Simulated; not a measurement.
Values are calculated unless marked as measured or tabulated.
The promethium ion Pm3+, configuration [Xe] 4f4.

Level of theory: scalar-relativistic Kohn-Sham, SCAN, spin-polarised, spherical densities, finite nucleus; open shells are filled with parallel spins first (spin-orbit coupling, left out, can overturn this in heavy ions); meta-GGA in the generalised Kohn-Sham scheme; Fermi nuclear charge, rms radius 4.962 fm (a radial shooting solver on a logarithmic mesh with Libxc functionals).

Energy parts (eV):
part                      energy
total                 -272666.42
kinetic                290817.83
electron-nucleus      -661185.11
Hartree                103930.62
exchange-correlation    -6229.75

Orbitals (lengths in bohr, moments of r in powers of bohr; <r^-3> diverges for s and p1/2):
orbital,occ.,eigenvalue (eV),<r^2>,<r^-3>
1s up,1,-45118.04,0.0007319,-
1s down,1,-45118.04,0.0007319,-
2s up,1,-7382.472,0.01155,-
2s down,1,-7382.429,0.01155,-
2p up,3,-6591.890,0.009263,9579
2p down,3,-6591.861,0.009263,9580
3s up,1,-1644.235,0.07733,-
3s down,1,-1642.643,0.07721,-
3p up,3,-1394.128,0.07753,1969
3p down,3,-1392.492,0.07739,1973
3d up,5,-1051.686,0.06580,267.0
3d down,5,-1050.351,0.06564,267.6
4s up,1,-356.8848,0.3952,-
4s down,1,-352.8761,0.3953,-
4p up,3,-274.2435,0.4458,429.8
4p down,3,-270.1614,0.4461,429.1
4d up,5,-157.3157,0.5441,48.74
4d down,5,-153.0581,0.5461,48.62
4f up,4,-32.8149,1.095,6.203
5s up,1,-71.0954,2.196,-
5s down,1,-69.3171,2.271,-
5p up,3,-50.1838,2.883,64.60
5p down,3,-48.8171,2.975,61.15

The highest occupied level is 4f up at -32.815 eV. For comparison, the ionisation energy in NIST's Atomic Spectra Database is 41.2 eV (semi-empirical). In exact Kohn-Sham theory the highest level is minus the ionisation energy, but local and semilocal functionals leave it too shallow, through self-interaction and a potential that decays too fast; potentials with the right tail come closer. The spin density at the nucleus is 3.44 e/bohr^3 (1s 0.02, 2s -0.59, 3s -10.01, 4s 1.97, 5s 12.05). Summed over all electrons, <r^2> = 36.70 bohr^2, which gives a Langevin (diamagnetic) susceptibility term of -29.1 x 10^-6 cm^3/mol.

Empty levels of this run are not shown, since the potential may be unsettled where no density lies.

Time and hardware: the run behind this needed 0.39 s (wall time) on one thread (processor not recorded).
